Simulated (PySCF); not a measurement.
# Stretching RaSe

Set-up: PySCF, spin-free X2C with a Gaussian nucleus, basis sets Ra cc-pVTZ-X2C, Se cc-pVTZ-DK. Energies in eV from Ra + Se in their ground configurations at the same level. All curves are PBE0. state 1: ³Π (triplet), unpaired electrons σ ↑, π ↑, a second solution, started from another occupation; state 2: ³Σ⁺ (triplet), unpaired electrons σ ↑↑, a second solution, started from another occupation.

| R (Å) | state 1 | state 2 |
| --- | --- | --- |
| 2.371 | 0.319 | -0.610 |
| 2.481 | -0.740 | -1.282 |
| 2.592 | -1.457 | -1.696 |
| 2.674 | -1.825 | -1.885 |
| 2.757 | -2.083 | -1.996 |
| 2.840 | -2.253 | -2.048 |
| 2.950 | -2.377 | -2.051 |
| 3.088 | -2.411 | -1.980 |
| 3.253 | -2.339 | -1.830 |
| 3.474 | -2.135 | -1.574 |

**Question.** Put a parabola through the three lowest points of the state 1 curve and estimate Re, k and ωe (reduced mass 59.04 u; 1 eV/Å² = 0.16022 mdyn/Å; ωe = 1302.8·√(k/μ) cm⁻¹).

**Answer.** Through R = 2.95, 3.088, 3.253 Å the second-order coefficient is 2.25 eV/Å², so Re ≈ 3.074 Å, k ≈ 0.722 mdyn/Å and ωe ≈ 144 cm⁻¹. A polynomial fit of higher order to the unrounded PBE0 energies gives Re = 3.063 Å, k = 0.799 mdyn/Å, ωe = 152 cm⁻¹; anharmonicity and rounding make the difference.

The higher-order fit for each curve: state 1: Re = 3.063 Å, ωe = 152 cm⁻¹, minimum 2.41 eV below the ground-state fragments; state 2: Re = 2.898 Å, ωe = 156 cm⁻¹, minimum 2.06 eV below the ground-state fragments.

These are scalar-relativistic numbers at best; spin–orbit coupling would shift them, the dissociation energy most.
